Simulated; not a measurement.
Ti XVI, configuration [He] 2s2 2p3. Method: Dirac Kohn-Sham, SOGGA, spin-unpolarised, spherical densities, point nucleus; open shells fill j = l - 1/2 first; computed with a radial shooting solver on a logarithmic mesh with Libxc functionals.

Normalised radial functions P(r) = r R(r) (large component), r in bohr:

```
   r/bohr * 2s1/2, o 2p3/2, + 3p1/2 (the largest magnitude, 1.92, reaches the edge; | marks zero, & curves that meet)
 0.006908                             &    *
 0.007726                             &     *
 0.008573                             &      *
 0.009589                             &      *
  0.01073                             +o      *
    0.012                             +o      *
  0.01331                             +o       *
  0.01489                             |&        *
  0.01665                             |&        *
  0.01863                             |&         *
  0.02083                             |+o         *
  0.02312                             |+o         *
  0.02586                             |+ o         *
  0.02892                             | +o         *
  0.03235                             | + o        *
   0.0359                             | + o        *
  0.04015                             |  + o       *
  0.04491                             |  +  o      *
  0.05023                             |   +   o   *
  0.05618                             |    +   o *
  0.06234                             |    +   *o
  0.06973                             |     +*    o
  0.07799                             |    * +      o
  0.08724                             | *     +      o
   0.0968                            *|        +       o
   0.1083                        *    |         +        o
   0.1211                    *        |         +          o
   0.1355                *            |          +           o
   0.1515             *               |          +             o
   0.1681         *                   |          +              o
    0.188      *                      |          +              o
   0.2103    *                        |         +                o
   0.2352  *                          |       +                 o
    0.261  *                          |     +                  o
    0.292   *                         |  +                    o
   0.3266    *                        +                    o
   0.3653       *                 +   |                  o
   0.4086          *          +       |               o
   0.4533             *    +          |            o
   0.5071              +  *           |         o
   0.5672            +       *        |      o
   0.6344           +           *     |    o
   0.7039          +              *   |  o
   0.7873            +              * | o
   0.8806              +             *|o
    0.985                +           *|o
    1.102                   +         &
    1.222                      +      &
    1.367                         +   &
    1.529                          +  &
    1.711                            +&
    1.898                            +&
    2.123                             &
    2.375                             &
```

2s1/2: eigenvalue -1067.2 eV, 1 radial node at r = 0.0934 bohr, <r> = 0.304 bohr, 90 % of the charge inside 0.468 bohr. 2p3/2: eigenvalue -991.89 eV, 0 radial nodes, <r> = 0.266 bohr, 90 % of the charge inside 0.431 bohr. 3p1/2 (empty): eigenvalue -397.95 eV, 1 radial node at r = 0.322 bohr, <r> = 0.717 bohr, 90 % of the charge inside 1.06 bohr.

Cost: the run behind this took 0.06 s of wall time on one thread (processor not recorded).
